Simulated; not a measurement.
A set of 12 reactions (ligand exchange), with CCSD(T)/CBS values in kJ/mol:

| reaction | ΔE |
| --- | --- |
| `[OH][Mg][Br]` + HBr → `[Br][Mg][Br]` + H₂O | -88.3 |
| `N[SiH2][SiH](O)F` + H₂S → `N[SiH2][SiH](O)S` + H–F | 75.0 |
| `CCBO[SiH3]` + `N[SiH3]` → `CCBN[SiH3]` + `O[SiH3]` | 4.8 |
| `BN=CSC` + `CN[SiH3]` → `BN(C)[SiH3]` + `CSC=N` | -32.9 |
| `[OH][Sn]([Cl])([Cl])[Br]` + H–F → `[F][Sn]([Cl])([Cl])[Br]` + H₂O | -22.0 |
| `[OH][Al]([O][SiH3])[O][SiH3]` + `[NH2][SbH][OH]` → `[OH][SbH][NH][SiH3]` + `[OH][Al]([OH])[O][SiH3]` | 44.8 |
| `[CH3][Sn]([F])([F])[Cl]` + `C[SeH]` → `C[Se][Sn]([CH3])([F])[Cl]` + H–F | -36.9 |
| `C[Se]B(F)F` + HCl → `C[Se]B(F)Cl` + H–F | 51.8 |
| `C[SiH2]Br` + `[BH2][AlH][OH]` → `[BH2][AlH][O][SiH2]C` + HBr | -13.1 |
| `C[SiH2][SiH](O)Cl` + `N[SiH](O)O` → `O[SiH](O)N[SiH](O)Cl` + `C[SiH3]` | -92.9 |
| `[AlH2][SiH2][SiH2][SiH3]` + `OBF` → `FBO[SiH2][SiH3]` + `[AlH2][SiH3]` | -49.8 |
| `C[Si]SC` + HCl → `C[Si]Cl` + CH₃SH | -11.3 |

Computed with an electronic-structure code on PBE0-D4/def2-TZVP structures; ΔE is electronic, products minus reactants. CBS: MP2 limit from def2 TZ/QZ plus the TZ coupled-cluster correction, frozen cores. This one scheme is used for every species. Functionals use def2-TZVPP. B3LYP here is the variant with VWN-RPA as its local correlation; programs differ in this. def2 core potentials past Kr. For Br, Mg, Sb, Se, Sn outer-core shells are correlated without core-valence functions, which leaves a few kJ/mol of doubt a bond. Scalar relativity is left out up to krypton. One conformer a species, not always the lowest. Close contacts that the SMILES don't draw, and that count in the energies: H···Al 2.01 Å in `[AlH2][SiH2][SiH2][SiH3]`.

(1) Give the mean, mean absolute and largest difference (level minus CCSD(T)/CBS, kJ/mol) for: PBE-D4, r2SCAN-D4, PBE0-D4, B3LYP-D4, B2PLYP, PBE, PBE0, HF/def2-TZVPP, SCS-MP2/def2-TZVPP, HF/def2-QZVPP, MP2/def2-QZVPP, SCS-MP2/def2-QZVPP, MP2/CBS(def2), CCSD/CBS(def2). (Best estimate.)

The largest T1 diagnostic in the set is 0.015, for `BN=CSC` (customary mark 0.02).

CCSD(T)/CBS is a level of theory with its own doubt, and the functionals carry their triple-zeta basis error, so these figures describe this set and don't rank the functionals.

Answers

(1) The calculation gave: 
```
             level  mean  mean absolute  largest
            PBE-D4   5.3            9.3     30.3
         r2SCAN-D4   4.1            5.2     14.9
           PBE0-D4   2.9            6.3     22.6
          B3LYP-D4   2.1            5.1     14.4
            B2PLYP   2.4            6.7     15.0
               PBE   6.8            8.9     23.7
              PBE0   4.3            6.4     16.7
     HF/def2-TZVPP  -0.9           19.5    -53.6
SCS-MP2/def2-TZVPP  -0.4            5.0    -15.4
     HF/def2-QZVPP  -0.8           20.8    -55.9
    MP2/def2-QZVPP  -1.6            3.4     -6.9
SCS-MP2/def2-QZVPP  -0.8            4.0    -15.7
     MP2/CBS(def2)  -2.0            4.2    -10.9
    CCSD/CBS(def2)  -0.1            2.9     -8.4
```

Wall-clock times of runs on species here (2 to 15 atoms): PBE-D4/def2-TZVPP single point (42 runs), 0.2 to 19 s each on 2 to 8 threads, plus one NVIDIA H100 GPU for 2 of the runs; B3LYP-D4/def2-TZVPP single point (42 runs), 0.25 to 24 s each on 2 to 8 threads, plus one NVIDIA H100 GPU for 2 of the runs; r2SCAN-D4/def2-TZVPP single point (42 runs), 0.45 to 16 s each on 2 to 8 threads, plus one NVIDIA H100 GPU for 2 of the runs; MP2/def2-QZVPP single point (29 runs), 2.4 to 56 s each on 2 to 8 threads, plus one NVIDIA H100 GPU for 3 of the runs; CCSD(T)/def2-TZVPP single point (42 runs), 0.25 s to 11 min each on 2 to 8 threads, plus one NVIDIA H100 GPU for 6 of the runs; PBE0-D4/def2-TZVP vibrational analysis (30 runs), 0.8 s to 4 min each on 2 to 8 threads. They ran on various AMD EPYC, Arm Neoverse and Intel Xeon processors (where recorded). Some hosts and some GPUs were shared, and the program was a development build.
